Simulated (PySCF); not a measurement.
Positional isomers: styrene silyl+mercapto. Isolated molecules, 0 K electronic values unless said otherwise. One relaxed conformer stands for each flexible species; it need not be the lowest. Strings in code marks are SMILES.

These are PySCF with ωB97X-D3(BJ)/def2-TZVP // B3LYP-D3(BJ)/def2-SVP values and carry that method's errors. Excitations are Tamm–Dancoff values on a coarser integration grid. The basis has no diffuse functions, so Rydberg states are missing or too high.

```tsv
species	S1 excitation (TDA) (eV)	brightest of the four lowest singlets (TDA) (eV)	S1 oscillator strength
`C=C(S)c1cccc([SiH3])c1` (C–C–S–H torsion 11°, S–C–C–C torsion 39°)	5.14	5.39	0.003
`C=C(S)c1ccccc1[SiH3]` (C–C–S–H torsion 8°, S–C–C–C torsion 60°)	5.27	(withheld)	0.019
`C=C([SiH3])c1ccc(S)cc1` (Si–C–C–C torsion -148°, C–C–S–H torsion -2°)	4.98	5.14	0.058
`C=C([SiH3])c1cccc(S)c1` (Si–C–C–C torsion 38°, C–C–S–H torsion 178°)	(withheld)	(withheld)	0.028
`C=C([SiH3])c1ccccc1S` (Si–C–C–C torsion -98°, C–C–S–H torsion 22°)	5.16	5.97	0.011
`C=Cc1c([SiH3])cccc1S` (C–C–C–C torsion -133°, C–C–S–H torsion 16°)	4.74	6.16	0.057
`c1c(cc(S)cc1C=C)[SiH3]` (C–C–C–C torsion -180°, C–C–S–H torsion 1°)	4.71	5.94	(withheld)
`c1(C=C)cc(c(cc1)S)[SiH3]` (C–C–C–C torsion 0°, C–C–S–H torsion -24°)	(withheld)	(withheld)	0.193
```

Problem. Some entries are withheld; supply them.

Solution. 
- `C=C(S)c1ccccc1[SiH3]` (C–C–S–H torsion 8°, S–C–C–C torsion 60°), brightest of the four lowest singlets (TDA) (eV): 5.55
- `C=C([SiH3])c1cccc(S)c1` (Si–C–C–C torsion 38°, C–C–S–H torsion 178°), S1 excitation (TDA) (eV): 4.95
- `C=C([SiH3])c1cccc(S)c1` (Si–C–C–C torsion 38°, C–C–S–H torsion 178°), brightest of the four lowest singlets (TDA) (eV): 6.04
- `c1c(cc(S)cc1C=C)[SiH3]` (C–C–C–C torsion -180°, C–C–S–H torsion 1°), S1 oscillator strength: 0.060
- `c1(C=C)cc(c(cc1)S)[SiH3]` (C–C–C–C torsion 0°, C–C–S–H torsion -24°), S1 excitation (TDA) (eV): 4.78
- `c1(C=C)cc(c(cc1)S)[SiH3]` (C–C–C–C torsion 0°, C–C–S–H torsion -24°), brightest of the four lowest singlets (TDA) (eV): 6.45
